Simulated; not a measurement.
All-electron atom: F+ in [He] 2s2 2p4.

Method: non-relativistic Kohn-Sham, PBEsol, spin-polarised, spherical densities, point nucleus; open shells are filled with parallel spins first; computed with a radial shooting solver on a logarithmic mesh with Libxc functionals.

Energy parts (hartree):
| part | energy |
|---|---|
| total | -98.71760 |
| kinetic | 98.46465 |
| electron-nucleus | -231.56645 |
| Hartree | 43.85936 |
| exchange-correlation | -9.47516 |

Orbitals (lengths in bohr, moments of r in powers of bohr; <r^-3> diverges for s and p1/2; r(90%) holds 90 % of the orbital's charge):
orbital,occ.,eigenvalue (hartree),<r^2>,r(90%),<r^-3>,<r>
1s up,1,-25.04493,0.04233,0.317,-,0.1771
1s down,1,-24.98282,0.04210,0.316,-,0.1766
2s up,1,-1.78832,1.102,1.52,-,0.9571
2s down,1,-1.64438,1.153,1.56,-,0.9771
2p up,3,-1.09664,1.198,1.65,9.243,0.9669
2p down,1,-0.94998,1.324,1.74,8.659,1.012

The highest occupied level is 2p down at -25.850 eV. For comparison, the ionisation energy in NIST's Atomic Spectra Database is 34.971 eV (measured). In exact Kohn-Sham theory the highest level is minus the ionisation energy, but local and semilocal functionals leave it too shallow, through self-interaction and a potential that decays too fast; potentials with the right tail come closer. The electron density at the nucleus is 449.4 e/bohr^3. Virial ratio -V/T = 2.00257.

Run on one thread of a shared host, so times are rough (Intel(R) Xeon(R) Platinum 8488C): 0.12 s of CPU time, 0.12 s wall, 14 iterations on 2476 mesh points.
